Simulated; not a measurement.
Results of a calculation; reference values are marked as such.
Isoelectronic series with 11 electrons, each ion in its NIST ground configuration. Code: a radial shooting solver on a logarithmic mesh with Libxc functionals. Model: scalar-relativistic Kohn-Sham, PBE, spin-polarised, spherical densities, finite nucleus; open shells are filled with parallel spins first (spin-orbit coupling, left out, can overturn this in heavy ions); Fermi nuclear charge, rms radius of each element as measured or else 0.836 A^(1/3) + 0.57 fm. Total energies (hartree) and orbital eigenvalues (eV):

[
 {"ion": "Tc32+", "configuration": "[Ne] 3s1", "E (hartree)": "-3479.22390", "3s up": "-1877.379", "2p down": "-4368.578", "2p up": "-4370.877", "2s down": "-4660.779"},
 {"ion": "Sb40+", "configuration": "[Ne] 3s1", "E (hartree)": "-5026.60123", "3s up": "-2872.875", "2p down": "-6589.959", "2p up": "-6592.832", "2s down": "-7031.625"},
 {"ion": "Pr48+", "configuration": "[Ne] 3s1", "E (hartree)": "-6889.9784", "3s up": "-4100.911", "2p down": "-9288.089", "2p up": "-9291.569", "2s down": "-9957.278"},
 {"ion": "Ho56+", "configuration": "[Ne] 3s1", "E (hartree)": "-9091.9159", "3s up": "-5579.685", "2p down": "-12479.34", "2p up": "-12483.47", "2s down": "-13493.29"},
 {"ion": "Re64+", "configuration": "[Ne] 3s1", "E (hartree)": "-11662.0054", "3s up": "-7333.505", "2p down": "-16183.20", "2p up": "-16188.03", "2s down": "-17714.73"},
 {"ion": "Bi72+", "configuration": "[Ne] 3s1", "E (hartree)": "-14639.2216", "3s up": "-9395.033", "2p down": "-20422.46", "2p up": "-20428.07", "2s down": "-22723.92"},
 {"ion": "Pa80+", "configuration": "[Ne] 3s1", "E (hartree)": "-18075.8186", "3s up": "-11808.88", "2p down": "-25223.58", "2p up": "-25230.08", "2s down": "-28663.05"},
 {"ion": "Es88+", "configuration": "[Ne] 3s1", "E (hartree)": "-22043.9319", "3s up": "-14637.61", "2p down": "-30617.00", "2p up": "-30624.53", "2s down": "-35735.75"},
 {"ion": "Bh96+", "configuration": "[Ne] 3s1", "E (hartree)": "-26645.9733", "3s up": "-17971.37", "2p down": "-36637.58", "2p up": "-36646.33", "2s down": "-44242.47"}
]

Run times: 9 timed runs behind this took 0.07 to 0.08 s of wall time each (median 0.07 s), on one thread (processor not recorded).
